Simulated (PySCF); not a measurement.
CH₇FN₂Si. Atoms are numbered in the order given.

```xyz
12

C      2.1848     0.0281     0.9581
N      1.0553    -0.5180     0.2329
Si    -0.4970     0.1775     0.0829
N     -1.5918    -1.0845    -0.2979
F     -0.7024     1.2273    -1.1532
H      1.8342     0.8028     1.6580
H      2.6984    -0.7424     1.5603
H      2.9399     0.5004     0.3015
H      1.2926    -1.2700    -0.4091
H     -0.6986     1.0067     1.3033
H     -2.4586    -0.8781    -0.7835
H     -1.6816    -1.9019     0.2953
```

Geometry: r2SCAN-D4/def2-SVP. The structure was generated by enumeration; whether it is a known compound was not checked. One conformer was computed; it need not be the lowest.

Computed with PySCF with PBE/def2-TZVP.

ESP charges are fitted to the potential on shells at 1.4 to 2.0 van der Waals radii. Atomic charges (e):

```
atom  meta-Löwdin  ESP fit  Mulliken    IAO  Löwdin
----  -----------  -------  --------  -----  ------
C1          -0.24    -0.32     -0.27  -0.31     [?]
N2          -0.56    -0.40     -0.36  -0.67   -0.09
Si3          1.13     0.64      0.57   1.33     [?]
N4          -0.74    -1.02     -0.58  -0.86   -0.24
F5          -0.51    -0.27     -0.31  -0.54     [?]
H6           0.12     0.14      0.12   0.15     [?]
H7           0.11     0.11      0.12   0.14     [?]
H8           0.11     0.12      0.12   0.13     [?]
H9           0.23     0.31      0.21   0.27    0.17
H10         -0.15    -0.10     -0.08  -0.19   -0.05
H11          0.24     0.42      0.23   0.28    0.16
H12          0.24     0.38      0.23   0.28    0.16
```

### Question
Complete the blanks. (The exact figures need the calculation; the answer reports its results.)

### Answer

- C1, Löwdin: -0.36
- Si3, Löwdin: -0.08
- F5, Löwdin: -0.01
- H6, Löwdin: 0.12
- H7, Löwdin: 0.11
- H8, Löwdin: 0.11

### Question
Give the Mayer and Wiberg (Löwdin basis) orders of the bonds. (An estimate is asked for; the answer gives what the named calculation found.)

### Answer

```tsv
bond	Mayer	Wiberg
C1–N2	0.99	1.42
N2–Si3	1.22	1.47
Si3–N4	1.17	1.55
Si3–F5	1.12	1.68
C1–H6	0.96	0.91
C1–H7	0.96	0.93
C1–H8	0.96	0.93
N2–H9	0.91	0.88
Si3–H10	0.91	0.89
N4–H11	0.92	0.95
N4–H12	0.92	0.95
```
